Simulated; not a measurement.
# Pulling the pair apart

The pair of K⁺ (SMILES [K+], atom 1) and C3H3N (SMILES C=CC#N, atoms 2–8), both closed shells, in one local arrangement (a lower one may exist), relaxed at PBE0-D4/def2-TZVP:

| atom | x (Å) | y (Å) | z (Å) |
| --- | --- | --- | --- |
| K1 | -0.0490 | 0.7272 | -4.4494 |
| C2 | -0.2213 | -0.7368 | 1.4374 |
| C3 | 0.2185 | 0.3207 | 0.7598 |
| C4 | 0.1281 | 0.3937 | -0.6547 |
| N5 | 0.0654 | 0.4744 | -1.8019 |
| H6 | -0.6685 | -1.5903 | 0.9426 |
| H7 | -0.1401 | -0.7670 | 2.5166 |
| H8 | 0.6671 | 1.1783 | 1.2496 |

C3H3N is shifted rigidly along the line between the mean atom positions of the two fragments (negative: closer). Counterpoise interaction energies in kJ/mol. Basis: def2-TZVPPD; cores frozen in the correlated methods. The outer core shell of Li, Na, Mg and K is correlated. The def2 sets are not built for correlating such inner shells, so the correlated values are less sure here. B3LYP uses VWN-RPA correlation.

```csv
shift (Å),r2SCAN-D4,MP2,B3LYP-D4
-0.27,-88.5,-81.1,-91.6
-0.13,-98.9,-93.0,-102.1
0.00,-101.9,-97.1,-105.1
0.13,-100.5,-96.5,-103.8
0.32,-94.8,-91.5,-98.6
0.67,-81.4,-78.0,-88.7
1.33,-58.0,-55.2,-63.4
2.66,-32.8,-31.2,-34.1
```

(1) What does CCSD(T) give at these shifts? (An estimate is asked for; the value comes from the calculation.)

The T1 diagnostic stays at or below 0.013. The restricted Hartree–Fock reference is unstable towards an unrestricted one here.

Results:

(1) The calculation gives: -79.9, -92.2, -96.5, -96.1, -91.3, -77.9, -55.2, -31.2 kJ/mol. For zero shift, CCSD(T) at an estimated basis limit (MP2 extrapolated from triple and quadruple zeta, plus CCSD(T) − MP2 in triple zeta) gives -101.1 kJ/mol. These are counterpoise interaction energies, counted from the two frozen fragments.

For scale, one of the runs: CCSD(T)/def2-TZVPPD, 235 basis functions, launched by `dft run in.yaml --threads 4 --pin off --events-out ev --progress --plain --max-ram 9574MiB`. Time: 110 s of wall clock on 4 CPU threads of an Arm Neoverse V1; the host was shared. Peak host memory: 4.5 GiB.
